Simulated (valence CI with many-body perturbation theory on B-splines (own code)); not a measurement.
**Cm LXXXIX: key properties**

Calculated by valence CI with perturbative core correlation (CI+MBPT): six valence electrons over a frozen Dirac-Fock core [He], radial functions for each j: 9 s, 9 p, 8 d, 6 f, 3 g, 1 h, with the one-electron correlation potential Σ1 (screened to all orders), the two-electron term Σ2, the three-electron term Σ3, Breit, model QED; selected single and double excitations, second order for the rest, scaled by the run's own slope (own B-spline code, finite nucleus).

No measured spectrum was set against this ion. As an estimate, large intervals hold to a few tenths of a per cent, small ones and those within an open d or f shell to about a per cent. Among the levels kept, up to 1800 cm⁻¹ of a level comes from second order outside the variational space, and about a tenth of that is noise between levels of different J, which matters for small intervals.

Levels are named by their leading jj configuration (3d3/2^4 stands for four electrons in 3d with j = 3/2), which in mixed levels can hold well under half, so a name can repeat and another be missing.

Rates and lifetimes use the calculated energies. Strong lines usually hold to 10 to 20 %, long lifetimes can be off by a factor of two.

(1) What is the ground level?

(2) Name the longest-lived excited levels whose lifetime is computed, and their main decay.

(3) What is the ionisation energy?

(4) What are the static dipole polarisabilities of the lowest levels?

(5) Among levels below 20320 eV, which E1 lines absorb most strongly from the ground level?

## Answers

(1) (2s^2 2p1/2^2 2p3/2^2) J=2, composition 67 % 2s2 2p4 3P + 33 % 2s2 2p4 1D, g = 1.275.

(2) (2s^2 2p1/2^2 2p3/2^2) J=0 at 91 eV lives 4.82 ms, mostly by E2 to (2s^2 2p1/2^2 2p3/2^2) J=2; (2s^2 2p1/2 2p3/2^3) J=2 at 4896 eV lives 1.95 ps, mostly by M1 to (2s^2 2p1/2^2 2p3/2^2) J=2.

(3) 28683 eV; NIST lists 28700 ± 300 eV (theoretical).

(4) (2s^2 2p1/2^2 2p3/2^2) J=2 1.35e-05 (tensor 8.4e-08); (2s^2 2p1/2^2 2p3/2^2) J=0 1.34e-05 bohr³, of which the core gives 5.74e-08.

(5) to (2s^2 2p1/2^2 2p3/2 3d5/2) J=3 at 0.07510 nm, f = 0.811; to (2s^2 2p1/2^2 2p3/2 3d5/2) J=2 at 0.07519 nm, f = 0.258; to (2s 2p1/2^2 2p3/2^2 3p1/2) J=3 at 0.06198 nm, f = 0.130.

The calculation behind this took 5.5 min on one thread of Intel Xeon at 2.3 GHz. The host was shared with other jobs.
